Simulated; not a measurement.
`[OH][Al]([OH])[OH]` and `C=[CH][Al]([OH])[OH]` differ in one atom or group.

PBE0-D4/def2-TZVP geometries, multiplicity 1. Each molecule was computed in one conformer, which needn't be the lowest.

| property | `[OH][Al]([OH])[OH]` |
| --- | --- |
| LUMO energy (B3LYP/def2-TZVPP) / eV | -0.79 |
| HOMO energy (B3LYP/def2-TZVPP) / eV | -8.75 |
| HOMO energy (PBE0/def2-TZVPP) / eV | -9.03 |
| LUMO energy (PBE/def2-TZVPP) / eV | -1.30 |
| HOMO–LUMO gap (ωB97M-V/def2-TZVPP) / eV | 12.65 |
| HOMO–LUMO gap (PBE/def2-TZVPP) / eV | 6.00 |

**Question.** Give the same properties after the change, and the shifts. (Best estimate.)

**Answer.** The program gave:
| property | `C=[CH][Al]([OH])[OH]` | shift |
| --- | --- | --- |
| LUMO energy (B3LYP/def2-TZVPP) / eV | -1.03 | -0.24 |
| HOMO energy (B3LYP/def2-TZVPP) / eV | -7.84 | 0.91 |
| HOMO energy (PBE0/def2-TZVPP) / eV | -8.09 | 0.94 |
| LUMO energy (PBE/def2-TZVPP) / eV | -1.75 | -0.45 |
| HOMO–LUMO gap (ωB97M-V/def2-TZVPP) / eV | 11.51 | -1.14 |
| HOMO–LUMO gap (PBE/def2-TZVPP) / eV | 5.20 | -0.80 |

With PBE0 the HOMO rises by 0.94 eV and the LUMO falls by 0.37 eV, so the gap narrows by about 1.31 eV. PBE moves the HOMO by 0.35 eV and ωB97M-V by 1.18 eV.

B3LYP here is the variant with VWN-RPA as its local correlation; programs differ in this.

Positive LUMOs are unbound, so they and the gaps depend on the basis.

Wall times of runs on species here (7 to 10 atoms): PBE0-D4/def2-TZVPP single point (2 runs), 1.6 to 2.5 s each; B97M-V/def2-TZVPP single point, 2.7 s; wB97M-V/def2-TZVPP single point (2 runs), 4.3 to 10 s each; PBE0-D4/def2-TZVP relaxation (2 runs), 7.5 to 22 s each; PBE0-D4/def2-TZVP vibrational analysis, 31 s. They ran on 4 threads of Arm Neoverse V1 or Intel Xeon Platinum 8375C. The hosts were shared, and the program was a development build.
